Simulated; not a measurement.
The tennessine anion Ts- inside a hard spherical wall (all orbitals vanish at R), configuration held at [Rn] 5f14 6d10 7s2 7p6 and not refilled when levels cross. Method: scalar-relativistic Kohn-Sham, LDA (Slater exchange, Perdew-Wang correlation), spin-polarised, spherical densities, point nucleus; computed with a radial shooting solver on a logarithmic mesh with Libxc functionals. Eigenvalues in eV for spin up, with the zero of energy where the potential of the charges vanishes at infinity; a dash marks a level that is unbound or too diffuse for the functional's potential to be trusted. A positive occupied level is held by the wall or, in an anion where self-interaction has pushed it up, behind a barrier. The pressure on the wall is -dE/dV.

\begin{tabular}{lrrrrrrrrr}
R (bohr) & E (hartree) & kinetic (hartree) & e(6p) & e(6d) & e(7s) & e(7p) & e(7d, empty) & e(6f, empty) & pressure (GPa) \\ \hline
20 & -53158.2215 & 76107.533 & -96.227 & -24.339 & -18.702 & -0.159 & 2.901 & 3.395 & < 0.0001 \\
12 & -53158.2211 & 76107.536 & -96.173 & -24.285 & -18.650 & -0.114 & 4.911 & 6.568 & 0.00623 \\
8 & -53158.2060 & 76107.626 & -95.468 & -23.590 & -17.990 & 0.455 & 7.767 & 11.258 & 0.535 \\
6 & -53158.1075 & 76108.127 & -93.248 & -21.429 & -16.004 & 2.326 & 12.301 & 16.547 & 7.83 \\
5 & -53157.8780 & 76109.165 & -90.269 & -18.576 & -13.455 & 5.127 & 17.921 & 21.421 & 37.0 \\
3.5 & -53155.8433 & 76117.983 & -77.856 & -7.133 & -2.815 & 20.096 & 44.472 & 38.568 & 673 \\
3 & -53152.9634 & 76130.295 & -67.361 & 2.461 & 7.394 & 35.829 & 69.640 & 52.407 & 2320 \\
2 & -53119.6108 & 76258.143 & -8.723 & 65.085 & 94.212 & 165.11 & 242.36 & 140.59 & 52700 \\
1.5 & -53017.6455 & 76602.263 & 96.106 & 197.86 & 314.06 & 454.46 & 580.38 & 316.26 & 421000 \\
\end{tabular}

Cost: 9 timed runs behind this needed 0.29 to 0.33 s of wall time each (median 0.3 s), on one thread (processor not recorded).
